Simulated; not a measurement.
Reactions of `F[SiH2]C1[SiH2][SiH2]1`.

Program: an electronic-structure code. Geometries: PBE0-D4/def2-TZVP. ΔE: electronic, gas phase. CCSD(T)/CBS adds triple-zeta CCSD(T) − MP2 to the extrapolated MP2 energy (def2 sets, frozen cores). This one scheme is used for every species, atoms too. For atomizations the MP2-based limit and the directly extrapolated one differ by several kJ/mol either way, and by 10 to 25 for some Ge, Se and Sn compounds, so smaller differences from it don't rank the levels. No spin–orbit coupling; open shells (•) take unrestricted orbitals. Spin–orbit coupling would lower the free atoms: a little for C, F, Si. For Ga outer-core shells are correlated without core-valence functions, so the limit isn't a true one: a few kJ/mol of doubt a bond, and 10 to 20 or more in all where bonds break to atoms. Scalar relativity is left out up to krypton. Each species was taken in one conformer, which may not be the lowest. Close contacts that the SMILES don't draw, and that count in the energies: H···Si 1.63 Å in `F[SiH2]C1[SiH2][SiH2]1`; H···Si 1.62 Å in `C[SiH2]C1[SiH2][SiH2]1`; H···Si 1.61 Å in `ClC1[SiH2][SiH2]1`.

(1) Order these by ΔE at CCSD(T)/CBS, lowest first. (Best estimate.)
A. `F[SiH2]C1[SiH2][SiH2]1` + CH₄ → `C[SiH2]C1[SiH2][SiH2]1` + H–F
B. `F[SiH2]C1[SiH2][SiH2]1` + `CN[SiH2]F` → `CN([SiH2]F)[SiH2]F` + `C1[SiH2][SiH2]1`
C. `F[SiH2]C1[SiH2][SiH2]1` + HCl → `ClC1[SiH2][SiH2]1` + `F[SiH3]`
D. `F[SiH2]C1[SiH2][SiH2]1` + `C[SiH2][Al]1[O][GaH]1` → `F[SiH2][Al]1[O][GaH]1` + `C[SiH2]C1[SiH2][SiH2]1`
E. `F[SiH2]C1[SiH2][SiH2]1` + `BB(F)OC` → `COB(F)[SiH2]F` + `BC1[SiH2][SiH2]1`
F. `F[SiH2]C1[SiH2][SiH2]1` → C• + F• + 7 H• + 3 Si•
G. `F[SiH2]C1[SiH2][SiH2]1` → `F[SiH2][SiH]1C[SiH2]1`

Largest T1 diagnostic: 0.017, for `F[SiH2][Al]1[O][GaH]1`.

Answers

(1) B (-18.4 kcal/mol), E (-14.9 kcal/mol), G (-2.4 kcal/mol), D (+5.8 kcal/mol), C (+26.9 kcal/mol), A (+34.7 kcal/mol), F (+952.6 kcal/mol).

Wall-clock times of runs on species here (2 to 15 atoms): PBE0-D4/def2-TZVP relaxation (16 runs), 0.65 s to 2.1 min each on 2 to 4 threads, plus one NVIDIA H100 GPU for 2 of the runs; PBE0-D4/def2-TZVP vibrational analysis (12 runs), 1.2 s to 3.3 min each on 2 to 4 threads. They ran on various AMD EPYC, Arm Neoverse and Intel Xeon processors (where recorded). Some hosts and some GPUs were shared with other jobs. The program was a development build.
